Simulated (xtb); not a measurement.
Input for xtb:
```
$ xtb mol.xyz --gfn 2 --opt --json

# file mol.xyz
10

C      1.96855851    -1.17613388     0.15905438
Se     0.97949753     0.50754903     0.43355029
Se    -0.95991794     0.03942388    -0.69425543
C     -2.03741298    -0.74737573     0.75775304
H      2.96496543    -1.03041597     0.56454385
H      2.02239553    -1.38660484    -0.90507308
H      1.46684649    -1.98439873     0.68384831
H     -3.03451247    -0.91244136     0.36148533
H     -2.07384495    -0.05067966     1.59012976
H     -1.59842926    -1.69148076     1.06819576
```

Task: What does this run give for the dipole moment, HOMO-LUMO gap, total energy at the end of the optimisation?

Result: 
```json
{
  "dipole_moment": "2.73 D",
  "HOMO-LUMO gap": "3.62 eV",
  "total_energy_at_the_end_of_the_optimisation": "-13.7060 Eh"
}
```
